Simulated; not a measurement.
The numbers below are computed, except where a source is named.
These are the eigenvalues of the occupied orbitals of an atom or ion with whole-number occupations (eV). Code: a radial shooting solver on a logarithmic mesh with Libxc functionals. Model: Dirac Kohn-Sham, PBE, spin-unpolarised, spherical densities, finite nucleus; Fermi nuclear charge, rms radius of each element as measured or else 0.836 A^(1/3) + 0.57 fm.

| orbital | eigenvalue |
|---|---|
| 1s1/2 | -155165.7 |
| 2s1/2 | -31827.72 |
| 2p1/2 | -30935.96 |
| 2p3/2 | -24098.65 |
| 3s1/2 | -9664.339 |
| 3p1/2 | -9244.864 |
| 3p3/2 | -7612.255 |
| 3d3/2 | -6957.481 |
| 3d5/2 | -6650.369 |
| 4s1/2 | -3859.332 |
| 4p1/2 | -3661.593 |
| 4p3/2 | -3185.068 |
| 4d3/2 | -2876.152 |
| 4d5/2 | -2789.907 |
| 4f5/2 | -2393.284 |
| 4f7/2 | -2367.461 |

Which element is it, and in what charge state? The configuration may be excited. Open shells, if any, fill j = l - 1/2 first.

Answer. Z = 103, lawrencium, charge +46: Lr46+ in [Kr] 4d10 4f11. The list shows which subshells hold electrons but not how many an open one holds; the 1s level, -5702.2 hartree, gives Z - s = 106.8 by -(Z - s)^2/2, which with screening and relativity narrows Z to a few neighbours, and the depths of the outer levels then fix element, charge and occupations together.

Run time: the calculation behind this took 0.12 s of wall time on one thread (processor not recorded).
